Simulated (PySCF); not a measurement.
**Radial density of Bk⁵⁴⁺ (berkelium, charge +54)**

UHF, [Kr] 4d7, high-spin 4F determinant. Computed with PySCF 2.14 in an uncontracted even-tempered set (18 s from 7.4 bohr⁻², ratio 2.5; 14 p from 9.7 bohr⁻², ratio 2.5; 8 d from 9.7 bohr⁻², ratio 2.5; 4 f from 45 bohr⁻², ratio 2.7; 3 g from 68 bohr⁻², ratio 2.7), with scalar relativity by spin-free X2C-1e.

| r (bohr) | 4πr²ρ (e/bohr) | 4πr²(ρα − ρβ) |
| --- | --- | --- |
| 0.0125 | 129.5 | 0.0119 |
| 0.0210 | 137.6 | 0.1353 |
| 0.0354 | 192.2 | 1.0436 |
| 0.0595 | 156.0 | 4.2941 |
| 0.100 | 176.9 | 4.5745 |
| 0.168 | 95.02 | 0.8772 |
| 0.283 | 77.06 | 13.9073 |
| 0.477 | 9.759 | 2.0388 |
| 0.802 | 0.02743 | 0.0075 |

Densities and radii are taken from the X2C orbitals without a picture-change correction, which distorts them close to the nucleus.

Spin-orbit coupling is strong in this species (close to jj coupling), so the high-spin LS determinant is a model state, not a physical level.
